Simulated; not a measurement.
`CB[SiH2]Cl` + `C=N` → `C=N[SiH2]Cl` + `BC` at 700 K and 1 bar (cleavage of the Si–B bond).

Computed with an electronic-structure code on PBE0-D4/def2-TZVP structures; ΔE is electronic, products minus reactants. CCSD(T)/CBS adds triple-zeta CCSD(T) − MP2 to the extrapolated MP2 energy (def2 sets, frozen cores). This one scheme is used for every species. One conformer a species, not always the lowest.

| species | CCSD(T)/CBS energy (Eh) | H − E (kJ/mol) | S (J/(mol·K)) |
| --- | --- | --- | --- |
| `CB[SiH2]Cl` | -815.34006 | 250.1 | 460.5 |
| `C=N` | -94.52360 | 135.6 | 268.6 |
| `C=N[SiH2]Cl` | -844.05696 | 191.2 | 402.7 |
| `BC` | -65.83255 | 189.6 | 311.0 |

H − E and S are ideal-gas, rigid-rotor, harmonic terms from PBE0-D4/def2-TZVP, for one conformer and one mirror image of each species. 1 Eh = 2625.50 kJ/mol, R = 8.31446 J/(mol·K).

Question: By hand: ΔE, ΔH, ΔS and ΔG.

Answer: ΔE = (-844.05696) + (-65.83255) − (-815.34006) − (-94.52360) = -0.02585 Eh = -67.9 kJ/mol. Δ(H − E) = 191.2 + 189.6 − 250.1 − 135.6 = -4.9, so ΔH = -72.8 kJ/mol. ΔS = 402.7 + 311.0 − 460.5 − 268.6 = -15.4 J/(mol·K). ΔG = -72.8 − 700 × (-15.4)/1000 = -62.0 kJ/mol.

Question: By hand: the equilibrium constant, and the temperature at which ΔG would vanish if ΔH and ΔS stayed fixed.

Answer: log₁₀ K = −ΔG/(RT ln 10) = 4.6. ΔG = 0 at ΔH/ΔS = 4727 K, far beyond where these terms or the molecules hold.

ΔH outweighs TΔS. A doubt of 5 kJ/mol in ΔE shifts log₁₀ K by 0.4 here. Other conformers and mirror images would add mixing entropy, several J/(mol·K) or more a flexible species. Modes under 60 cm⁻¹, often nearly free rotors, make the harmonic entropy too high. These are equilibria of isolated gas molecules and say nothing of rates. Largest T1 diagnostic: 0.012 (customary marks: 0.02 for closed shells, 0.045 for open ones).

Wall times of runs on species here (5 to 10 atoms): PBE0-D4/def2-TZVP relaxation (4 runs), 8.5 s to 1.9 min each; PBE0-D4/def2-TZVP vibrational analysis (4 runs), 11 s to 3 min each. They ran on 2 threads of Arm Neoverse V1 (where recorded). Some hosts were shared with other jobs. The program was a development build.
